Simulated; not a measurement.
System: Cl, net charge 0, doublet state.

Property: electron affinity (to the singlet state of charge -1; a negative value means that the extra electron is unbound and the number depends on the basis; each state is the SCF solution reached for its spin), in eV. Conventions: valence correlation only, UHF/UKS for unpaired electrons, spin-orbit terms neglected. Non-relativistic. Only the aug- sets hold the full diffuse shells that anions need, so the other rows hang on the basis. CBS marks a two-point X^-3 extrapolation of the correlation energy; Hartree-Fock from the larger set.

```csv
level,program,electron affinity (eV)
HF/aug-cc-pV(D+d)Z,unnamed code,2.47
CAM-B3LYP/def2-TZVPD,unnamed code,3.65
B2PLYP/def2-TZVPD,unnamed code,3.57
MP2/def2-TZVPPD,unnamed code,3.59
MP2/aug-cc-pVQZ,unnamed code,…
RI-MP2/aug-cc-pVQZ,unnamed code,…
SCS-MP2/aug-cc-pVTZ,unnamed code,3.53
CCSD/aug-cc-pV(Q+d)Z,unnamed code,3.51
CCSD(T)/aug-cc-pV(Q+d)Z,unnamed code,3.61
"CCSD(T)/CBS(aug-cc-pV(T+d)Z,aug-cc-pV(Q+d)Z)",unnamed code,…
```

Task: Some entries are withheld; supply them.

Result: 
- MP2/aug-cc-pVQZ, electron affinity (eV): 3.72
- RI-MP2/aug-cc-pVQZ, electron affinity (eV): 3.73
- CCSD(T)/CBS(aug-cc-pV(T+d)Z,aug-cc-pV(Q+d)Z), electron affinity (eV): 3.69

The program is a quantum-chemistry and plane-wave code.
